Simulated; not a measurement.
Input (HF/aug-cc-pVQZ):

Input:
```yaml
crystal:
  periodic: [false, false, false]
  atoms:
    - {symbol: C, position_ang: [0.05719976, -0.03873735, 0.58722222]}
    - {symbol: Br, position_ang: [0.89197257, 1.36575570, -0.04781967]}
    - {symbol: Br, position_ang: [-0.90177825, -1.35911502, -0.05284699]}
basis:
  gaussian:
    orbitals: aug-cc-pVQZ
hamiltonian:
  xc: hf
total_charge: 1
magnetization: {spin_polarized: true, initial_magnetization: 1}
```

End of the output:

```
integrals: 0.25 GiB planned
1537 factors; their error is unknown
mean field: 1.49 GiB planned
mean field evaluation 1: about -141017.3732 eV, gradient 9.6e0 eV
mean field evaluation 2: about -141018.1654 eV, gradient 4.3e0 eV
mean field evaluation 4: about -141018.4879 eV, gradient 1.1e0 eV
mean field evaluation 8: about -141018.5314 eV, gradient 1.7e-1 eV
mean field evaluation 16: about -141019.2254 eV, gradient 9.5e0 eV
mean field evaluation 32: about -141019.1961 eV, gradient 1.6e0 eV
mean field -141020.38171352 eV, -5182.4034409239 hartree, gradient 1.9e-5 eV, S^2 0.778869; 0 other end points of the search recorded, 0 dependent functions left out
reference -141020.38171352 eV, -5182.4034409239 hartree; 38, 37 occupied and 228, 229 virtual orbitals, 1537 factors
Total energy: -141020.38171352 eV, -5182.4034409239 hartree
```
